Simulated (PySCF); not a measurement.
Cd (SMILES [Cd]), singlet (core potentials on Cd).

PySCF was given this input:
```python
from pyscf import gto, scf, dft

mol = gto.M(
    atom='''
Cd    0.00000000    0.00000000    0.00000000
''',
    basis='def2-svpd',
    ecp={'Cd': 'def2-svpd'},
    verbose=3,
)

mf = dft.RKS(mol)
mf.xc = 'blyp'
mf = mf.density_fit(auxbasis='def2-universal-jkfit')
mf.kernel()
```

### Question
Estimate the total energy that DF-BLYP/def2-SVPD run with PySCF returns for this input.

### Answer
-167.7106 Eh

### Question
Predict the HOMO-LUMO gap from DF-BLYP/def2-SVPD.

### Answer
4.60 eV

### Question
Estimate the number of basis functions that DF-BLYP/def2-SVPD returns for this input.

### Answer
34

### Question
What is the computed HOMO energy (DF-BLYP/def2-SVPD)?

### Answer
-5.63 eV
